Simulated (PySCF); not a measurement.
A species of formula C5H10F2Si has this rotational fingerprint, computed with CAM-B3LYP/def2-SVPD in PySCF (dipole) on a GFN2-xTB geometry, gas phase:

| Item | Value |
| --- | --- |
| Rotational constants | A = 3811, B = 861.4, C = 845.2 MHz |
| Dipole components | \|μa\| = 2.84 D, \|μb\| = 0.42 D, \|μc\| = 0.33 D |
| Inertial defect | -121.35 u·Å² |
| κ | -0.99 |

**Question.** Which candidate fits, each taken in the one conformer that was computed?
A. `[CH3:1]/[C:2]([CH2:3][F:4])=[C:5](/[SiH3:6])[CH2:7][F:8]` with C1–C2–C3–F4 59°, C2–C5–C7–F8 165°
B. `[F:1][CH:2]([F:3])[C@H:4]1[CH2:5][CH2:6][SiH2:7][CH2:8]1` with F1–C2–C4–C5 178°, C2–C4–C5–C6 174°, C4–C5–C6–Si7 -38°, C5–C6–Si7–C8 13°, C6–Si7–C8–C4 14°
C. `[CH3:1][CH2:2][CH:3]1[CH2:4][Si:5]([F:6])([F:7])[CH2:8]1` with C1–C2–C3–C4 -69°
D. `[CH3:1][CH2:2][Si@@H:3]([F:4])[CH2:5]/[CH:6]=[CH:7]/[F:8]` with C1–C2–Si3–F4 60°, C2–Si3–C5–C6 64°, Si3–C5–C6–C7 -111°

**Answer.** C. It is CCC1C[Si](F)(F)C1, a near-prolate asymmetric top, point group C1. The candidates at the same level (rigid rotor, commonest isotopes):

| SMILES | A (MHz) | B (MHz) | C (MHz) | μa (D) | μb (D) | μc (D) | Δ (u·Å²) | point group | rotor |
| --- | --- | --- | --- | --- | --- | --- | --- | --- | --- |
| C/C(CF)=C(/[SiH3])CF | 2350 | 1050 | 763.0 | 0.46 | 1.23 | 0.97 | -33.92 | C1 | asymmetric top |
| FC(F)[C@H]1CC[SiH2]C1 | 3436 | 998.0 | 813.7 | 2.18 | 0.38 | 0.85 | -32.39 | C1 | asymmetric top |
| CCC1C[Si](F)(F)C1 | 3811 | 861.4 | 845.2 | 2.84 | 0.42 | 0.33 | -121.35 | C1 | near-prolate asymmetric top |
| CC[Si@@H](F)C/C=C/F | 2629 | 757.0 | 621.3 | 0.20 | 0.48 | 0.27 | -46.43 | C1 | asymmetric top |

`C/C(CF)=C(/[SiH3])CF` has A 38 % too low; `FC(F)[C@H]1CC[SiH2]C1` has B 16 % too high; `CC[Si@@H](F)C/C=C/F` has A 31 % too low. No structure here is proved a minimum.

Cost: 4 timed runs behind this (TDDFT CAM-B3LYP/def2-SVPD; inputs of 18 atoms) took 84 s to 2.2 min of wall time each, on one thread of various Arm Neoverse processors. The hosts were shared with other jobs, which can slow a run.
